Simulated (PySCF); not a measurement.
Atom-mapped SMILES (the numbers label the heavy atoms): `[CH3:1][C:2]#[C:3][c:4]1[cH:5][n:6][cH:7][n:8][cH:9]1`. Hydrogens are named by the atom that carries them.

Relativity neglected, rapidly exchanging positions averaged, single conformer, no solvent model. Coordinates at the GFN2-xTB level; GIAO PBE0/pcSseg-1 shieldings; PySCF 2.14.

List the cross peaks expected in HSQC, COSY and HMBC spectra.

## Answers



HSQC (one-bond C–H):
```
                δH             δC
      9.41 (H(C7))     162.0 (C7)
8.99 (H(C5)/H(C9))  166.4 (C5/C9)
      2.35 (H(C1))       5.9 (C1)
```

HMBC (two and three bonds, from the bond graph):
```
                δH                                                δC
      9.41 (H(C7))                                     166.4 (C5/C9)
8.99 (H(C5)/H(C9))  166.4 (C5/C9), 162.0 (C7), 124.5 (C4), 81.0 (C3)
      2.35 (H(C1))                             105.4 (C2), 81.0 (C3)
```

No COSY cross peaks are expected.

Shifts are taken against calculated references (same method and geometry level): ¹H (σ = 31.72 ppm) and ¹³C (σ = 186.93 ppm) against TMS.

Shifts are as computed. Against solution values, carbons near 30 ppm lie about +3 ppm off and those near 130 ppm about +5 ppm. Of 1211 compounds with measured shifts, 218 miss one by over three times the rms of a fit or turn the order of signals round; such compounds aren't used in these exercises.

Timing: the PBE0/pcSseg-1 NMR shielding run behind this (15 atoms in its input) took 25 s of wall time on one thread of AMD EPYC 9R14, with a peak memory of 0.77 GiB. The host was shared, so the time is rough.
